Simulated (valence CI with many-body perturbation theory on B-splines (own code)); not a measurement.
**Fm LXXIX: one-electron terms**

Calculated by relativistic CI+MBPT: four valence electrons over a frozen Dirac-Fock core [Ar], a basis of 7 s, 7 p, 8 d, 6 f, 4 g, 1 h functions for each j, with the one-electron correlation potential Σ1 (screened to all orders), the two-electron term Σ2, the three-electron term Σ3, Breit, model QED; selected single and double excitations, second order for the rest, scaled by the run's own slope (own B-spline code, finite nucleus).

No measured spectrum was set against this ion. As an estimate, large intervals hold to a few tenths of a per cent, small ones and those within an open d or f shell to about a per cent. Excitations out of the core, of the other parity, are not computed and may begin above about 364 eV (a cautious bound); beyond it only levels of the ground parity were kept, without lifetimes. Only levels of the ground parity were solved; by the run's estimate the other parity begins above the list, which can be wrong where configurations are misplaced.

These are the spectroscopic orbitals of the CI (the correlating ones are not listed), shaped by the core and the other valence electrons. h is the expectation value of the core's Dirac-Fock operator, without the valence repulsion; Σ1 is computed up to l = 3 at one energy for each symmetry, that of its lowest orbital but kept below the first core excitation, so for empty shells it is not the orbital's own correlation shift; Breit and QED include the response of the core.

| Orbital | h (hartree) | Σ1 (cm⁻¹) | Breit (cm⁻¹) | QED (cm⁻¹) | ⟨r⟩ (bohr) |
| --- | --- | --- | --- | --- | --- |
| 4s1/2 | -260.48 | -9980 | 56785 | 44920 | 0.2407 |
| 5s1/2 | -159.64 | -3771 | 26837 | 21947 | 0.3932 |
| 6s1/2 | -107.74 | -1881 | 14505 | 12218 | 0.5842 |
| 4p1/2 | -255.25 | -12209 | 90255 | 7869 | 0.2340 |
| 5p1/2 | -157.05 | -4457 | 43599 | 3896 | 0.3881 |
| 6p1/2 | -106.28 | -2216 | 23477 | 2184 | 0.5808 |
| 4p3/2 | -232.93 | -10095 | 42122 | 9133 | 0.2585 |
| 5p3/2 | -146.11 | -3977 | 21100 | 4641 | 0.4186 |
| 6p3/2 | -100.13 | -2029 | 13805 | 2647 | 0.6175 |
| 3d3/2 | -415.01 | -24019 | 100612 | -4902 | 0.1133 |
| 4d3/2 | -226.37 | -12428 | 39205 | -1153 | 0.2402 |
| 5d3/2 | -142.93 | -4878 | 19342 | -461 | 0.4040 |
| 3d5/2 | -403.34 | -18360 | 54575 | 774 | 0.1183 |
| 4d5/2 | -221.74 | -10961 | 21416 | 910 | 0.2464 |
| 5d5/2 | -140.59 | -4189 | 10545 | 554 | 0.4115 |
| 4f5/2 | -216.16 | -30375 | 7878 | -1530 | 0.2155 |
| 5f5/2 | -138 | -11574 | 3470 | -720 | 0.3830 |
| 4f7/2 | -214.35 | -20595 | 2007 | -449 | 0.2185 |
| 5f7/2 | -137.04 | -7958 | 1116 | -170 | 0.3866 |
| 5g7/2 | -135.54 |  | 773 | -258 | 0.3422 |
| 5g9/2 | -135.05 |  | 50.7 | 25.4 | 0.3442 |

Among the shells of the start configuration 3d4, Σ1 is largest in size for 3d3/2, where it is 0.026 % of h.

Lowest root of each symmetry, sizes in configuration state functions:

```csv
J,Parity,Roots,Reference,Variational,Second order,Change by selected CI (cm⁻¹),Change by second order (cm⁻¹)
0,even,4,37,4265,6736,-16008,-1
1,even,3,93,10395,1641,-13444,-1
2,even,6,133,15993,1647,-15621,-1
3,even,4,136,16593,3042,-15651,-2
4,even,5,121,16797,2199,-14321,-1
5,even,2,88,13189,2650,-12356,-4
6,even,2,56,10498,1458,-12317,-2
```

Cost: the run behind this took 20 s on one thread of Intel Xeon at 2.3 GHz. The host was shared with other jobs.
